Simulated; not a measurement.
Reactions of `[CH3][GeH]([OH])[BH]O`.

Computed with an electronic-structure code on PBE0-D4/def2-TZVP structures; ΔE is electronic, products minus reactants. CCSD(T)/CBS is the MP2 limit (def2-TZVPP, def2-QZVPP) plus CCSD(T) − MP2 in def2-TZVPP, frozen cores. This one scheme is used for every species, atoms too. Functionals use def2-TZVPP. Open shells (•) are unrestricted, without spin–orbit coupling. Spin–orbit coupling would lower the free atoms: a little for B, C, O; clearly for Ge. Bonds to Ge, Se are less sure, by a few kJ/mol each and by 10 to 20 or more in all where they break to atoms, as the def2 sets lack core-valence functions. Scalar relativity is left out up to krypton. One conformer a species, not always the lowest.

```csv
reaction,MP2/CBS(def2) (kJ/mol),CCSD/CBS(def2) (kJ/mol),HF/CBS(def2) (kJ/mol),ωB97M-V (kJ/mol),CCSD(T)/CBS(def2) (kJ/mol)
`[CH3][GeH]([OH])[BH]O` → `CBO` + `[OH][GeH]`,77,64,39,53,67
`[CH3][GeH]([OH])[BH]O` + `BC#C` → `[BH2][GeH]([CH3])[OH]` + `C#CBO`,-2,-3,-8,1,-2
`[CH3][GeH]([OH])[BH]O` → B• + C• + Ge• + 7 H• + 2 O•,4431,4299,3167,4350,4361
`[CH3][GeH]([OH])[BH]O` → `[BH]O`• + `[CH3][GeH][OH]`•,346,338,235,335,344
`[CH3][GeH]([OH])[BH]O` + `FC(S)[SeH]` → `OBC(F)S` + `[CH3][GeH]([OH])[SeH]`,-160,-159,-176,-162,-157
`[CH3][GeH]([OH])[BH]O` + `NS` → `OBS` + `[CH3][GeH]([NH2])[OH]`,-230,-219,-226,-215,-219
`[CH3][GeH]([OH])[BH]O` + `[F][AlH][F]` → `O[BH][AlH][F]` + `[CH3][GeH]([OH])[F]`,132,124,105,118,125
`[CH3][GeH]([OH])[BH]O` + `OC[SeH]` → `OBCO` + `[CH3][GeH]([OH])[SeH]`,-143,-139,-153,-141,-137
`[CH3][GeH]([OH])[BH]O` → `[CH3][GeH]` + `OBO`,46,30,-2,23,35
`[CH3][GeH]([OH])[BH]O` + H₂ → `[BH2][GeH]([CH3])[OH]` + H₂O,121,111,99,124,117
```

Largest T1 diagnostic: 0.016, for `[BH]O`•.

Wall times of runs on species here (2 to 12 atoms): PBE0-D4/def2-TZVPP single point (23 runs), 0.05 to 7 s each; PBE0-D4/def2-TZVP vibrational analysis (18 runs), 0.15 s to 4.3 min each. They ran on 2 to 4 threads of various AMD EPYC, Arm Neoverse and Intel Xeon processors (where recorded). Some hosts were shared with other jobs. The program was a development build.
